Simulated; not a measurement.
Consider the formal exchange of groups at a Zn–N bond: `[OH][Zn][N]([SiH3])[SiH3]` + `CCl` → `[OH][Zn][CH2]Cl` + `[SiH3]N[SiH3]`.

Isolated molecules relaxed with PBE0-D4/def2-TZVP; ΔE leaves out vibrations. CCSD(T)/CBS adds triple-zeta CCSD(T) − MP2 to the extrapolated MP2 energy (def2 sets, frozen cores). This one scheme is used for every species. Functionals use def2-TZVPP. Scalar relativity is left out up to krypton. One conformer a species, not always the lowest.

(1) Is it downhill or uphill in electronic energy at CCSD(T)/CBS, and by how much? (Estimate.)

(2) What do these levels give: LDA (SPW92), PBE-D4, BHLYP-D4, ωB97M-V, r2SCAN, r2SCANh, r2SCAN0, HF/def2-SVP, MP2/def2-TZVPP, HF/def2-QZVPP, MP2/def2-QZVPP, MP2/CBS(def2)? (Best estimate.)

(3) What do rigid-rotor, harmonic-oscillator terms from PBE0-D4/def2-TZVP frequencies (298.15 K, 1 bar) make of the CCSD(T)/CBS value? (An estimate is asked.)

Largest T1 diagnostic among the species: 0.016.

Results:

(1) Computed: Uphill: ΔE = +56.7 kJ/mol.

(2) The program gave: LDA (SPW92) 43.6, PBE-D4 46.3, BHLYP-D4 57.2, ωB97M-V 49.6, r2SCAN 52.2, r2SCANh 52.7, r2SCAN0 53.5, HF/def2-SVP 66.2, MP2/def2-TZVPP 61.0, HF/def2-QZVPP 61.8, MP2/def2-QZVPP 60.0, MP2/CBS(def2) 58.1 kJ/mol.

(3) The program gave: ΔZPE = -1.5 kJ/mol, ΔH = +54.8 kJ/mol, ΔS = 25 J/(mol·K), ΔG = +47.3 kJ/mol. Modes under 50 cm⁻¹ make the entropy rough.

Leaving LDA and LC-ωPBE aside and taking each functional with its dispersion term where it has one, the values spread over 10.9 kJ/mol, from PBE-D4 to BHLYP-D4. From PBE to PBE0 (25 % exact exchange), in def2-TZVPP and without D4, ΔE moves by +4.6 kJ/mol.

Wall times of runs on species here (5 to 12 atoms): CCSD(T)/def2-SVP single point (2 runs), 0.45 to 3.7 s each on 2 threads; LC-wPBE/def2-TZVPP single point (3 runs), 1.6 to 4.3 s each on 2 to 4 threads; wB97M-V/def2-TZVPP single point (4 runs), 4.9 to 18 s each on 2 to 4 threads; PBE0-D4/def2-TZVP vibrational analysis (4 runs), 16 s to 2.8 min each on 2 to 4 threads. They ran on AMD EPYC 9R45 or Arm Neoverse V2 (where recorded). Some hosts were shared, and the program was a development build.
